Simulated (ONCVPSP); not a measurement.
# How hard is this Ac (Z = 89) ONCV potential?

* Element: Ac
* Generator: ONCVPSP 4.0.1
* Type: optimised norm-conserving Vanderbilt (ONCV)
* Functional: LDA (Perdew-Zunger)
* Relativity: non-relativistic
* Frozen core: [Xe] 4f14 5d10
* Valence charge: 11
* Reference configuration: 6s2 6p6 6d1 7s2
* Partial waves: 6s+7s: rc 2.75 bohr, ncon 4, nbas 7, qcut 4.8 1/bohr, 2 projectors; 6p: rc 2.85 bohr, ncon 4, nbas 7, qcut 4 1/bohr, 2 projectors, debl 1 Ha; 6d: rc 2.55 bohr, ncon 3, nbas 8, qcut 4.2 1/bohr, local; f scattering state at 0.47 Ha: rc 2.55 bohr, ncon 3, nbas 8, qcut 4 1/bohr, 2 projectors, debl 1.6 Ha
* Local potential: the d channel
* Core correction: polynomial model core, fcfact 0.55

In the f channel the program set the typed energies aside and used -0.208, 1.392 Ha.

Q: For each optimised wave give the share of its norm inside rc, the residual kinetic energy above qcut (Ha) and the cutoffs (Ha) for errors of 10, 1, 0.1 and 0.01 mHa per electron.

A:

| wave | norm inside rc | residual KE | 10 mHa | 1 mHa | 0.1 mHa | 0.01 mHa |
| --- | --- | --- | --- | --- | --- | --- |
| 6s | 0.941 | 4.4e-07 | 5.5 | 7.4 | 8.8 | 10.1 |
| 7s | 0.070 | 6.5e-07 | 4.5 | 6.9 | 8.7 | 10.2 |
| 6p | 0.888 | 2.9e-05 | 2.6 | 4.3 | 7.0 | 15.2 |
| p projector 2 | 0.064 | 5.0e-05 | 2.3 | 3.9 | 7.3 | 14.3 |
| 6d | 0.362 | 1.0e-05 | 2.9 | 3.9 | 5.6 | 9.5 |
| f projector 1 | 0.905 | 6.9e-02 | 31.9 | 59.5 | not reached | not reached |
| f projector 2 | 0.239 | 2.7e-01 | 36.5 | 60.0 | not reached | not reached |

The occupied waves need 7.4 Ha and 8.8 Ha for 1 and 0.1 mHa. The cutoffs count occupied waves only; projector 2 of the f channel, the hardest unoccupied one, needs 60 Ha at the loose tolerance.

Run time: the ONCVPSP run behind this needed 5.4 s of wall time on one thread (processor not recorded).
